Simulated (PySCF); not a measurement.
Cards and structures have been mixed up. Pair them.

Structures:
1. `CS[Si@@H]([SiH3])[SiH2][SiH3]`
2. `C1(C)=CC/1=C\Cl`
3. `C/N=C\C=C/F`
4. `CO[SiH](NC=O)OC`
5. `[ClH2+]`

Card P (geometry GFN2-xTB):
* Rotational constants A, B, C: 1.496, 0.632, 0.513 GHz
* Static isotropic polarisability (CAM-B3LYP/def2-SVPD): 154.1 au
* 13C chemical shifts (computed TMS as zero) by class (GIAO PBE0/pcSseg-1): 15.3 (1 C) ppm
* HOMO energy (CAM-B3LYP/def2-SVPD): -7.84 eV
* Isotropic shieldings of nuclei other than C and H, by class (GIAO PBE0/pcSseg-1): 397 (1 Si), 459 (1 Si), 463 (1 Si), 481 (1 Si), 703 (1 S) ppm

Card Q (geometry GFN2-xTB):
* Rotational constants A, B, C: 374.670, 259.298, 153.243 GHz
* Static isotropic polarisability (wB97X-D/def2-SVPD): 12.8 au
* Point group: C2v
* Lowest triplet excitation (Tamm–Dancoff) (TDA wB97X-D/def2-SVPD): 8.44 eV
* Strongest line among the 8 lowest singlet transitions (TDDFT wB97X-D/def2-SVPD): S7 at 14.47 eV (86 nm, f = 0.186)
* Lowest singlet excitation (TDDFT wB97X-D/def2-SVPD): 8.96 eV (138 nm, f = 0.000)
* HOMO energy (wB97X-D/def2-SVPD): -20.91 eV

Card R (geometry GFN2-xTB):
- Rotational constants A, B, C: 12.020, 1.259, 1.148 GHz
- Static isotropic polarisability (PBE0/def2-SVPD): 74.2 au
- Point group: Cs
- Lowest singlet excitation (TDDFT PBE0/def2-SVPD): 4.31 eV (288 nm, f = 0.021)
- Strongest line among the 6 lowest singlet transitions (TDDFT PBE0/def2-SVPD): S1 at 4.31 eV (288 nm, f = 0.021)

Card S (geometry GFN2-xTB):
- Rotational constants A, B, C: 2.624, 1.273, 0.909 GHz
- Static isotropic polarisability (wB97X-D/def2-SVPD): 77.3 au
- HOMO energy (wB97X-D/def2-SVPD): -9.72 eV
- Lowest triplet excitation (Tamm–Dancoff) (TDA wB97X-D/def2-SVPD): 5.28 eV
- 13C chemical shifts (computed TMS as zero) by class (GIAO PBE0/pcSseg-1): 168.9 (1 C), 53.2 (2 C) ppm
- Dipole moment (wB97X-D/def2-SVPD): 2.35 D
- Point group: C1

Card T (geometry GFN2-xTB):
- Rotational constants A, B, C: 13.154, 1.682, 1.506 GHz
- Static isotropic polarisability (PBE0/def2-SVPD): 61.6 au
- Dipole moment (PBE0/def2-SVPD): 2.86 D
- Isotropic shieldings of nuclei other than C and H, by class (GIAO PBE0/pcSseg-1): -117 (1 N), 287 (1 F) ppm
- Lowest singlet excitation (TDDFT PBE0/def2-SVPD): 3.91 eV (317 nm, f = 0.001)
- Strongest line among the 6 lowest singlet transitions (TDDFT PBE0/def2-SVPD): S2 at 5.82 eV (213 nm, f = 0.519)

Species are written as SMILES; each is one conformer at its optimised geometry, gas phase, non-relativistic unless stated. Electronic properties by PySCF. NMR classes are plain means over equivalent atoms (diastereotopic ones count apart unless rotation or inversion swaps them), as if these changed places fast.

Problem. Which card belongs to which structure?

Solution. P = 1, Q = 5, R = 2, S = 4, T = 3. What ties each card to its structure:
- 1 (card P), CH12SSi4, monoisotopic mass 168.0 u, 6 heavy atoms: 1 C in 1 class; an asymmetric top with C = 0.513 GHz, the lowest such constant on the cards; polarisability 154.1 au for 90 electrons.
- 2 (card R), C5H5Cl, monoisotopic mass 100.0 u, 6 heavy atoms: point group Cs; an asymmetric top with C = 1.148 GHz; polarisability 74.2 au for 52 electrons.
- 3 (card T), C4H6FN, monoisotopic mass 87.0 u, 6 heavy atoms: an asymmetric top with C = 1.506 GHz; polarisability 61.6 au for 46 electrons; dipole 2.86 D.
- 4 (card S), C3H9NO3Si, monoisotopic mass 135.0 u, 8 heavy atoms: 3 C in 2 classes; the least shielded carbon (168.9 ppm) is an amide carbonyl carbon; an asymmetric top with C = 0.909 GHz; polarisability 77.3 au for 72 electrons; dipole 2.35 D.
- 5 (card Q), [H2Cl]+, monoisotopic mass 37.0 u, 1 heavy atom: point group C2v; a HOMO at -20.91 eV for the only species of charge +1; an asymmetric top with C = 153.243 GHz, the highest such constant on the cards; polarisability 12.8 au for 18 electrons.

Wall times: PBE0/pcSseg-1 NMR shielding (3 runs, 12 to 18 atoms), 31 to 36 s each; TDDFT PBE0/def2-SVPD (2 runs, 11 to 12 atoms), 19 to 45 s each; TDDFT wB97X-D/def2-SVPD (2 runs, 3 to 17 atoms), 0.7 to 83 s each; TDDFT CAM-B3LYP/def2-SVPD (18 atoms), 72 s. They ran on one thread of Arm Neoverse V1 or Arm Neoverse V2 (where recorded). Each time covers all that its run computed. Some hosts were shared with other jobs.
